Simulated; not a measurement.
Reactions of C3H7FSi (`C=CC[SiH2]F`).

Isolated molecules relaxed with PBE0-D4/def2-TZVP; ΔE leaves out vibrations. CCSD(T)/CBS is the MP2 limit (def2-TZVPP, def2-QZVPP) plus CCSD(T) − MP2 in def2-TZVPP, frozen cores. This one scheme is used for every species. def2 core potentials past Kr. For Sn outer-core shells are correlated without core-valence functions, which leaves a few kJ/mol of doubt a bond. One conformer a species, not always the lowest.

(1) Order these by ΔE at CCSD(T)/CBS, lowest first. (Best estimate.)
A. `C=CC[SiH2]F` + `C=CCS` → `C=CCSC=C` + `C[SiH2]F`
B. `C=CC[SiH2]F` + `N[SiH2][SnH3]` → `N[SiH2][SiH2]F` + `C=C[CH2][SnH3]`
C. `C=CC[SiH2]F` + `CCS[SiH2]C` → `C[SiH2]S[SiH2]F` + `C=CCCC`
D. `C=CC[SiH2]F` + H₂ → `C=CC[SiH3]` + H–F
E. `C=CC[SiH2]F` + `NCN[SiH3]` → `NC[SiH2]F` + `C=CCN[SiH3]`
F. `C=CC[SiH2]F` → `C=C([SiH3])CF`

Largest T1 diagnostic: 0.012, for `N[SiH2][SnH3]`.

Answers

(1) C (-19.6 kcal/mol), A (-3.0 kcal/mol), E (+7.3 kcal/mol), B (+13.0 kcal/mol), D (+27.7 kcal/mol), F (+52.9 kcal/mol).

Wall-clock times of runs on species here: PBE0-D4/def2-TZVP vibrational analysis (12 runs), 0.15 s to 13 min each. They ran on 2 to 4 threads of various AMD EPYC and Arm Neoverse processors (where recorded), plus one NVIDIA H100 GPU for one of the runs. Some shared hosts and GPUs; development build.
